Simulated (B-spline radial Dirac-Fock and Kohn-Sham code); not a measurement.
Auger decay of the L2 hole in At²⁺

System: the At²⁺ ion, [Xe] 4f14 5d10 6s2 6p3.

Input of the calculation (task.json; shells as n, l, electrons):

```json
{"items": [{
  "Z": 85,
  "q": 2,
  "cfg": [[1, 0, 2], [2, 0, 2], [2, 1, 6], [3, 0, 2], [3, 1, 6], [3, 2, 10], [4, 0, 2], [4, 1, 6], [4, 2, 10], [4, 3, 14], [5, 0, 2], [5, 1, 6], [5, 2, 10], [6, 0, 2], [6, 1, 3]],
  "A": 210,
  "rrms": 5.5391,
  "do": ["binding", "quiet", "decay"],
  "holes": ["K", "L1", "L2", "L3", "M1", "M2", "M3", "M4", "M5", "N1", "N2", "N3", "N4", "N5", "N6", "N7"]
}]}
```

Run with: `python xray_run.py task.json out`

These are calculated numbers from a radial finite-basis atomic code; the model is independent-particle rates on relativistic LDA orbitals of the hole state (multipoles up to L = 3, Coulomb Auger matrix elements, transition energies from Dirac-Fock). Kinetic energies are configuration averages from the vacuum level; the two-hole energies are estimated from single-hole states.

```csv
transition,kinetic energy (eV),width (meV),share (%)
L2-L3N2,1586.6,226,5.9
L2-L3N3,1739.0,56.2,1.5
L2-L3N4,1965.0,272,7.1
L2-L3N5,1994.7,71.4,1.9
L2-M1M2,8357.5,122,3.2
L2-M2M2,8658.6,119,3.1
L2-M2M3,9254.6,320,8.4
L2-M2M4,9767.9,153,4.0
L2-M2M5,9879.9,236,6.2
L2-M3M4,10348.9,190,5.0
L2-M4M4,10852.3,145,3.8
L2-M4M5,10973.0,595,15.6
L2-M2N3,11948.4,77.1,2.0
L2-M4N4,13273.8,54.6,1.4
L2-M4N5,13300.5,123,3.2
L2-M5N4,13393.4,91.1,2.4
```

The listed channels hold 75 % of the non-radiative rate. Summed by principal shells, of 3.81 eV in all: LMM 51.5 %, LMN 21.1 %, LLN 17.8 %, LMO 3.5 %, LLO 3.0 %, LNN 2.1 %.
